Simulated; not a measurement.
Reaction (cleavage of the Si–Zn bond): `[NH2][Zn][SiH2]F` + `NCF` → `FCN[SiH2]F` + `[NH2][ZnH]`

Program: an electronic-structure code. Geometries: PBE0-D4/def2-TZVP. ΔE: electronic, gas phase. CCSD(T)/CBS is the MP2 limit (def2-TZVPP, def2-QZVPP) plus CCSD(T) − MP2 in def2-TZVPP, frozen cores. DFT in def2-TZVPP. Scalar relativity is left out up to krypton. Each species was taken in one conformer, which may not be the lowest.

| level | ΔE (kJ/mol) |
| --- | --- |
| PBE-D4 | -34.1 |
| HF/def2-QZVPP | -58.4 |

Q: What does CCSD(T)/CBS give? (An estimate is asked.)

A: Computed: -49.6 kJ/mol. The listed levels differ from it by 15.5, -8.8 kJ/mol.

Largest T1 diagnostic among the species: 0.016.

From PBE to PBE0 (25 % exact exchange), in def2-TZVPP and without D4, ΔE moves by −6.6 kJ/mol. The D4 term adds −5.3 kJ/mol with B3LYP and −2.8 kJ/mol with PBE0; it sums over pairs of atoms, weighted by their polarisabilities, and B3LYP, whose exchange is more repulsive, gets the larger term.

CCSD(T)/CBS has its own doubt, a few kJ/mol, so smaller differences from it don't rank the levels.

B3LYP here is the variant with VWN-RPA as its local correlation; programs differ in this.

Wall-clock times of runs on species here (5 to 10 atoms): PBE-D4/def2-TZVPP single point (4 runs), 1.1 to 1.8 s each; CCSD(T)/def2-TZVPP single point (2 runs), 13 to 93 s each. They ran on 2 to 4 threads of AMD EPYC 7B13 or Arm Neoverse V2 (where recorded). Some hosts were shared, so the times are rough. The program was a development build.
